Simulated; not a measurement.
Mg8O8 (started as a model of: 2x2x4 MgO rock-salt block) was relaxed with r2SCAN-D4 (def2-SVP) in these states: charge +1 doublet, neutral singlet. The geometries follow in no particular order.

A:

```
atom   x (Å)   y (Å)   z (Å)
 Mg1  -2.767   0.223  -1.519
  O2  -0.851   0.457  -1.528
 Mg3   1.063   0.593  -1.267
  O4   3.008   0.746  -1.045
  O5  -2.752  -1.582  -0.786
 Mg6  -0.802  -1.444  -0.598
  O7   1.124  -1.350  -0.427
 Mg8   3.002  -0.989  -0.161
  O9  -3.076   1.095   0.195
Mg10  -1.132   1.282   0.402
 O11   0.778   1.509   0.620
Mg12   2.705   1.466   0.740
Mg13  -2.940  -0.700   0.940
 O14  -1.051  -0.616   1.335
Mg15   0.871  -0.431   1.463
 O16   2.820  -0.259   1.636
```

B:

```xyz
16

Mg   -2.656   -1.537    0.946
O    -1.756    0.068    0.369
Mg   -0.704    1.586   -0.219
O     0.396    3.124   -0.823
O    -1.825   -2.663   -0.420
Mg   -0.808   -1.097   -1.096
O     0.190    0.438   -1.731
Mg    1.220    2.002   -2.195
O    -1.246   -2.053    2.198
Mg   -0.198   -0.448    1.679
O     0.819    1.113    1.146
Mg    1.793    2.626    0.450
Mg   -0.357   -3.090    0.799
O     0.746   -1.619    0.216
Mg    1.710   -0.041   -0.363
O     2.675    1.591   -0.955
```

Question: Judge from the bond lengths which geometry belongs to which state (an estimate).

Answer: A is the neutral singlet (Mg1–Mg13 2.632 Å, Mg8–Mg12 2.632 Å, Mg1–Mg6 2.736 Å); B is the charge +1 doublet (Mg1–Mg13 2.778 Å, Mg8–Mg12 2.778 Å, Mg1–Mg6 2.789 Å).

At r2SCAN-D4/def2-SVP the gap within one spin of the relaxed charge 1 doublet nearly closes, so an electron or hole may be smeared out by delocalisation error.

Of two timed runs behind this (r2SCAN-D4/def2-SVP relaxation; inputs of 16 atoms), the shorter took 66 s of wall time and the longer 2.7 min, on 4 threads of Arm Neoverse V2. Launch command: `dft run in.yaml --threads 4 --pin off --events-out ev --progress --plain --max-ram 6963MiB`. The hosts were shared, and the program was a development build.
